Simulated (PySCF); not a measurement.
How the method moves the HOMO and LUMO of `[O]=[Mn](=[O])(=[O])[O-]`

Species: MnO4 (charge -1 and singlet state).
Z-matrix (Å and degrees, PBE0-D3(BJ)/def2-SVP geometry), rows numbered from 1:
```
O 
Mn  1  1.5752
O   2  1.5753  1  109.52
O   2  1.5738  1  109.51  3  -120.09
O   2  1.5740  1  109.52  3   120.20
```

Basis pcSseg-2 throughout (PySCF), one geometry. Geometry: PBE0-D3(BJ)/def2-SVP; no solvent, vibrations or thermal averaging. The geometry's basis has no diffuse functions.

**Question.** How do the orbital energies and the gap change with the method?

**Answer.** 
| method | kind | HOMO (eV) | LUMO (eV) | gap (eV) | SCF cycles |
| --- | --- | --- | --- | --- | --- |
| OPBE | GGA | -1.42 | 1.28 | 2.70 | 35 |
| BLYP | GGA | -1.47 | 1.18 | 2.65 | 30 |
| PBE | GGA | -1.55 | 1.14 | 2.68 | 44 |
| B97-D | GGA | -1.57 | 1.06 | 2.63 | 28 |
| KT3 | GGA | -1.61 | 1.04 | 2.65 | 64 |
| KT2 | GGA | -1.65 | 1.00 | 2.65 | 28 |
| BP86 | GGA | -1.68 | 1.00 | 2.68 | 28 |
| LDA | LDA | -1.82 | 0.84 | 2.66 | 29 |
| B3LYP | global hybrid | -2.89 | 1.45 | 4.34 | 29 |
| PBE0 | global hybrid | -3.11 | 1.69 | 4.80 | 27 |
| mPW1PW91 | global hybrid | -3.15 | 1.65 | 4.80 | 27 |
| HF | Hartree–Fock | -7.36 | 5.75 | 13.10 | 24 |

The HOMO spans 5.93 eV, from OPBE down to HF, and the gap runs from 2.63 eV (B97-D) to 13.10 eV (HF). Over the methods OPBE (0 %), BLYP (0 %), PBE (0 %), B97-D (0 %), KT3 (0 %), KT2 (0 %), BP86 (0 %), LDA (0 %), B3LYP (20 %), PBE0 (25 %), mPW1PW91 (25 %), HF (100 %), a straight line through the gap against the share of exact exchange rises by 1.03 eV for each 10 % (correlation coefficient 0.998).

Timing: 12 timed runs behind this (inputs of 5 atoms) took 17 to 87 s of wall time each (median 42 s), on one thread (processor not recorded). For example: HF/pcSseg-2 NMR shielding, 17 s; PBE0/pcSseg-2 NMR shielding, 30 s; LDA/pcSseg-2 NMR shielding, 38 s; BP86/pcSseg-2 NMR shielding, 43 s; OPBE/pcSseg-2 NMR shielding, 50 s; KT3/pcSseg-2 NMR shielding, 87 s. Each time covers all that its run computed.
